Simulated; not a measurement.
Consider the cleavage of the B–Si bond: `ClB[SiH]1C[SiH2]1` + H₂Te → `ClB[TeH]` + `C1[SiH2][SiH2]1`.

Calculated with an electronic-structure code (gas phase, PBE0-D4/def2-TZVP geometries, no zero-point term in ΔE). CCSD(T)/CBS adds triple-zeta CCSD(T) − MP2 to the extrapolated MP2 energy (def2 sets, frozen cores). DFT in def2-TZVPP. Elements past krypton have def2 core potentials. For Te outer-core shells are correlated without core-valence functions, which leaves a few kJ/mol of doubt a bond. Each species was taken in one conformer, which may not be the lowest.

```tsv
level	ΔE (kcal/mol)	difference from CCSD(T)/CBS
PBE0-D4	-12.3	1.8
ωB97X-V	-13.3	0.8
PBE	-12.3	1.8
r2SCAN	-12.7	1.4
HF/def2-TZVPP	-15.7	-1.6
HF/def2-QZVPP	-15.7	-1.6
SCS-MP2/def2-QZVPP	-15.6	-1.5
HF/CBS(def2)	-15.7	-1.6
MP2/CBS(def2)	-16.0	-1.9
CCSD/CBS(def2)	-14.4	-0.3
CCSD(T)/CBS	-14.1	0
```

Largest T1 diagnostic among the species: 0.015.

From PBE to PBE0 (25 % exact exchange), in def2-TZVPP and without D4, ΔE moves by −0.8 kcal/mol. The D4 term adds +1.1 kcal/mol with B3LYP and +0.7 kcal/mol with PBE0; it sums over pairs of atoms, weighted by their polarisabilities, and B3LYP, whose exchange is more repulsive, gets the larger term.

B3LYP here is the variant with VWN-RPA as its local correlation; programs differ in this.

CCSD(T)/CBS has its own doubt, a few kJ/mol and more with outer-core shells, so smaller differences from it don't rank the levels.

Wall times of runs on species here (3 to 11 atoms): PBE0-D4/def2-TZVPP single point (4 runs), 0.25 to 4.8 s each on 2 to 4 threads; PBE0-D4/def2-TZVP vibrational analysis (3 runs), 1.5 to 73 s each on 2 threads. They ran on various AMD EPYC and Arm Neoverse processors (where recorded). Some hosts were shared, so the times are rough. The program was a development build.
